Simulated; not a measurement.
GaMe2F (C₂H₆FGa). Charge 0, multiplicity 1. Geometry B3LYP-D4/def2-SVP.

```xyz
10

Ga   -0.3522    0.3113    0.2545
C     0.0831   -1.3338    1.2426
H     1.1382   -1.3189    1.5614
H    -0.0607   -2.2248    0.6109
H    -0.5545   -1.4168    2.1345
C     0.2345    1.0547   -1.4704
H    -0.1431    0.4331   -2.2988
H     1.3334    1.0735   -1.5428
H    -0.1538    2.0763   -1.5913
F    -1.5249    1.3454    1.0995
```

(1) Estimate the orbital energies around the gap (eV) with B97M-V/def2-TZVP, PBE0-D4/def2-SVP, PBE0-D4/def2-TZVP, ωB97X-V/def2-TZVP, ωB97M-V/def2-TZVP.

Answers

(1) 
```
orbital  B97M-V/def2-TZVP  PBE0-D4/def2-SVP  PBE0-D4/def2-TZVP  ωB97X-V/def2-TZVP  ωB97M-V/def2-TZVP
 HOMO−5            -10.22            -11.25             -11.33             -13.92             -13.77
 HOMO−4            -10.16            -11.16             -11.24             -13.78             -13.62
 HOMO−3             -8.84            -10.03             -10.25             -12.87             -12.83
 HOMO−2             -8.82             -9.97             -10.22             -12.84             -12.81
 HOMO−1             -8.49             -9.52              -9.63             -12.10             -12.01
   HOMO             -7.03             -7.92              -7.99             -10.32             -10.19
   LUMO             -1.33             -0.51              -0.61               1.33               1.05
 LUMO+1             -0.61              0.40               0.15               2.03               1.64
 LUMO+2              0.87              1.95               1.48               3.34               2.94
 LUMO+3              1.14              2.40               1.74               3.51               3.00
 LUMO+4              2.17              3.43               2.74               4.62               4.16
 LUMO+5              2.34              3.53               2.94               4.88               4.42
```

Wall times with 10 atoms in the input: PBE0-D4/def2-SVP single point, 1.2 s; PBE0-D4/def2-TZVP single point, 3.1 s; wB97X-V/def2-TZVP single point, 6 s; B97M-V/def2-TZVP single point, 6.5 s; wB97M-V/def2-TZVP single point, 6.5 s. They ran on 4 threads of Arm Neoverse V1. Launch command: `dft run in.yaml --threads 4 --pin off --events-out ev --progress --plain --max-ram 3916MiB`. Each time covers all that its run computed. The hosts were shared, so the times are rough. The program was a development build.
